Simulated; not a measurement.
The numbers below are computed, except where a source is named.
Question: The mean radii <r> (bohr) of the occupied orbitals of an atom or ion are listed with their occupations. Level of theory: Dirac Kohn-Sham, relativistic LDA (MacDonald-Vosko exchange, VWN5 correlation), spin-unpolarised, spherical densities, finite nucleus; Fermi nuclear charge, rms radius of each element as measured or else 0.836 A^(1/3) + 0.57 fm (a radial shooting solver on a logarithmic mesh with Libxc functionals).

orbital  occ.      <r>
1s1/2       2  0.01505
2s1/2       1  0.06011

Name the element and its charge. Open shells, if any, fill j = l - 1/2 first.

Answer: Z = 86, radon, charge +83: Rn83+ in [He] 2s1. The 1s radius gives Z: for a bare nucleus <r> = (2 gamma + 1)/(2Z) with gamma = sqrt(1 - (Z/c)^2), 0.01487 bohr for Z = 86, and screening makes it slightly larger (0.01505 here). The occupations add up to 3, and the charge is Z minus that.

Time and hardware: the run behind this took 0.02 s on one thread (processor not recorded).
